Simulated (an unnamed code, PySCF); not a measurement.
Input for the unnamed code:
Unnamed-code input:
```yaml
crystal:
  periodic: [false, false, false]
  atoms:
    - {symbol: Cl, position_ang: [1.88651495, -0.44902000, -0.02617605]}
    - {symbol: Si, position_ang: [-0.00000000, -0.00000000, -0.00000000]}
    - {symbol: Cl, position_ang: [-1.33243554, -1.40915900, -0.01136841]}
    - {symbol: Cl, position_ang: [-0.55407941, 1.85817901, 0.03754447]}
basis:
  gaussian:
    orbitals: STO-3G
total_charge: 1
magnetization: {spin_polarized: false}
correlation: {method: ccsd_t, electrons: outside_noble_gas}
accuracy: high
```

**Question.** Convert this to an input for PySCF.

**Answer.** This is not unique; one that fits is 
```python
from pyscf import gto, scf, cc

mol = gto.M(
    atom='''
Cl    1.886515   -0.449020   -0.026176
Si   -0.000000   -0.000000   -0.000000
Cl   -1.332436   -1.409159   -0.011368
Cl   -0.554079    1.858179    0.037544
''',
    basis='sto-3g',
    charge=1,
    spin=0,
    verbose=4,
)

mf = scf.RHF(mol)
mf.kernel()

mycc = cc.CCSD(mf, frozen=20)
mycc.kernel()
et = mycc.ccsd_t()
print('E(CCSD(T)) = %.10f' % (mycc.e_tot + et))
```

Both were run: the unnamed code gave -1649.260292 Eh and PySCF -1649.260292 Eh, 0.000 mEh apart.
